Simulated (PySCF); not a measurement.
Po⁺ (polonium, charge +1) across methods

[Xe] 4f14 5d10 6s1 6p4, 6s spin antiparallel (an excited configuration). Calculation: PySCF 2.14, in ANO-RCC-VTZP; scalar relativity by spin-free X2C-1e.

```tsv
method	E (hartree)	mean ε 6s β (eV)	mean ε 6p α (eV)	mean ε 6p β (eV)	Σ⟨r²⟩ (bohr²)	⟨S²⟩
M06-2X	-22198.43	-28.652	-15.945	-15.916	64.76	1.754
TPSSh	-22195.29	-26.116	-14.507	-13.915	64.68	1.752
UHF	-22189.77309	-30.230	-16.649	-17.202	66.09	1.758
PBE	-22196.30	-25.579	-14.133	-13.383	64.67	1.751
LDA	-22182.99	-25.972	-14.289	-13.548	64.49	1.751
PBE0	-22195.94	-27.015	-15.002	-14.550	64.76	1.752
r2SCAN	-22196.16	-25.981	-14.423	-13.697	64.68	1.753
```

Question: Estimate the same row for r2SCAN0.

Answer: E (hartree) = -22195.85; mean ε 6s β (eV) = -27.358; mean ε 6p α (eV) = -15.212; mean ε 6p β (eV) = -14.781; Σ⟨r²⟩ (bohr²) = 64.80; ⟨S²⟩ = 1.753.

Spin-orbit coupling is strong in this species (close to jj coupling), so the high-spin LS determinant is a model state, not a physical level. With the s spin flipped the determinant is a mixture of two multiplicities, not a spectroscopic state.
